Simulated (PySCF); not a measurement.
Two-component Hartree-Fock for Rn⁺ (radon, charge +1)

Start: [Xe] 4f14 5d10 6s2 6p5; 6p1/2 filled at m_j = -1/2, +1/2; 6p3/2 filled at m_j = -1/2, +1/2, +3/2. Calculated with PySCF 2.14 in x2c-TZVPPall-2c (11s11p9d3f, 110 functions): generalised Hartree-Fock with the X2C-1e Hamiltonian and a Gaussian nucleus; one run each with spin-orbit coupling (SO) switched off, then screened by Boettger's factors.

```json
{"spinor shell": "1s1/2", "electrons": "2", "ε, spin-free (eV)": "-98992.7", "ε, screened SO (eV)": "-98940.5", "weight of nominal j (screened SO)": "1.000", "rms radius, screened SO (bohr)": "0.0169"}
{"spinor shell": "2s1/2", "electrons": "2", "ε, spin-free (eV)": "-18201.5", "ε, screened SO (eV)": "-18184.8", "weight of nominal j (screened SO)": "1.000", "rms radius, screened SO (bohr)": "0.0683"}
{"spinor shell": "2p1/2", "electrons": "2", "ε, spin-free (eV)": "-15465.5", "ε, screened SO (eV)": "-17470.1", "weight of nominal j (screened SO)": "1.000", "rms radius, screened SO (bohr)": "0.0575"}
{"spinor shell": "2p3/2", "electrons": "4", "ε, spin-free (eV)": "-15465.5", "ε, screened SO (eV)": "-14715.5", "weight of nominal j (screened SO)": "1.000", "rms radius, screened SO (bohr)": "0.0663"}
{"spinor shell": "3s1/2", "electrons": "2", "ε, spin-free (eV)": "-4549.1", "ε, screened SO (eV)": "-4543.3", "weight of nominal j (screened SO)": "1.000", "rms radius, screened SO (bohr)": "0.174"}
{"spinor shell": "3p1/2", "electrons": "2", "ε, spin-free (eV)": "-3764.6", "ε, screened SO (eV)": "-4220.4", "weight of nominal j (screened SO)": "1.000", "rms radius, screened SO (bohr)": "0.166"}
{"spinor shell": "3p3/2", "electrons": "4", "ε, spin-free (eV)": "-3764.6", "ε, screened SO (eV)": "-3589.4", "weight of nominal j (screened SO)": "1.000", "rms radius, screened SO (bohr)": "0.183"}
{"spinor shell": "3d3/2", "electrons": "4", "ε, spin-free (eV)": "-2995.1", "ε, screened SO (eV)": "-3071.5", "weight of nominal j (screened SO)": "1.000", "rms radius, screened SO (bohr)": "0.160"}
{"spinor shell": "4s1/2", "electrons": "2", "ε, spin-free (eV)": "-1134.0", "ε, screened SO (eV)": "-1131.9", "weight of nominal j (screened SO)": "1.000", "rms radius, screened SO (bohr)": "0.379"}
{"spinor shell": "4p1/2", "electrons": "2", "ε, spin-free (eV)": "-872.99", "ε, screened SO (eV)": "-988.60", "weight of nominal j (screened SO)": "1.000", "rms radius, screened SO (bohr)": "0.381"}
{"spinor shell": "4p3/2", "electrons": "4", "ε, spin-free (eV)": "-872.99", "ε, screened SO (eV)": "-827.79", "weight of nominal j (screened SO)": "1.000", "rms radius, screened SO (bohr)": "0.416"}
{"spinor shell": "4d3/2", "electrons": "4", "ε, spin-free (eV)": "-578.33", "ε, screened SO (eV)": "-595.73", "weight of nominal j (screened SO)": "1.000", "rms radius, screened SO (bohr)": "0.421"}
{"spinor shell": "4d5/2", "electrons": "6", "ε, spin-free (eV)": "-578.33", "ε, screened SO (eV)": "-564.94", "weight of nominal j (screened SO)": "1.000", "rms radius, screened SO (bohr)": "0.431"}
{"spinor shell": "4f5/2", "electrons": "6", "ε, spin-free (eV)": "-256.42", "ε, screened SO (eV)": "-259.31", "weight of nominal j (screened SO)": "1.000", "rms radius, screened SO (bohr)": "0.440"}
{"spinor shell": "4f7/2", "electrons": "8", "ε, spin-free (eV)": "-256.42", "ε, screened SO (eV)": "-252.22", "weight of nominal j (screened SO)": "1.000", "rms radius, screened SO (bohr)": "0.443"}
{"spinor shell": "5s1/2", "electrons": "2", "ε, spin-free (eV)": "-238.58", "ε, screened SO (eV)": "-237.84", "weight of nominal j (screened SO)": "1.000", "rms radius, screened SO (bohr)": "0.821"}
{"spinor shell": "5p1/2", "electrons": "2", "ε, spin-free (eV)": "-159.69", "ε, screened SO (eV)": "-183.43", "weight of nominal j (screened SO)": "1.000", "rms radius, screened SO (bohr)": "0.872"}
{"spinor shell": "5p3/2", "electrons": "4", "ε, spin-free (eV)": "-159.69", "ε, screened SO (eV)": "-149.94", "weight of nominal j (screened SO)": "1.000", "rms radius, screened SO (bohr)": "0.951"}
{"spinor shell": "5d3/2", "electrons": "4", "ε, spin-free (eV)": "-66.486", "ε, screened SO (eV)": "-68.982", "weight of nominal j (screened SO)": "1.000", "rms radius, screened SO (bohr)": "1.13"}
{"spinor shell": "5d5/2", "electrons": "6", "ε, spin-free (eV)": "-66.486", "ε, screened SO (eV)": "-64.061", "weight of nominal j (screened SO)": "1.000", "rms radius, screened SO (bohr)": "1.16"}
{"spinor shell": "6s1/2", "electrons": "2", "ε, spin-free (eV)": "-37.671", "ε, screened SO (eV)": "-37.478", "weight of nominal j (screened SO)": "1.000", "rms radius, screened SO (bohr)": "2.00"}
{"spinor shell": "6p1/2", "electrons": "2", "ε, spin-free (eV)": "-20.140", "ε, screened SO (eV)": "-23.157", "weight of nominal j (screened SO)": "0.990", "rms radius, screened SO (bohr)": "2.31"}
{"spinor shell": "6p3/2", "electrons": "3", "ε, spin-free (eV)": "-20.140", "ε, screened SO (eV)": "-18.784", "weight of nominal j (screened SO)": "0.993", "rms radius, screened SO (bohr)": "2.60"}
```

Q: Where does 3d5/2 lie, and what is the 3d spin-orbit splitting (screened SO)?

A: At -2939.6 eV, 131.83 eV above 3d3/2.

```tsv
quantity	spin-free	screened SO
E (hartree)	-23536.53356	-23589.14395
M_J	3/2	3/2
⟨J²⟩	3.762	3.760
⟨L²⟩	2.009	2.286
⟨S²⟩	0.753	1.034
```

Each row is a mean over spinors that exchange with the open shell spreads, by up to 2.224 eV (6s1/2).

Breit and QED terms are absent; they matter most for the inner s and p1/2 levels.

Densities and radii are taken from the X2C orbitals without a picture-change correction, which distorts them close to the nucleus.

Without spin-orbit coupling the j labels of p, d and f shells carry no meaning; the spin-free column gives the mean over the occupied spinors of each nl shell.

Of two timed runs behind this, the shorter took 7.9 s of wall time and the longer 8.7 s, on one thread of Arm Neoverse N1. The hosts were shared with other jobs, which can slow a run. Work shared with other runs, such as the integrals, isn't counted.
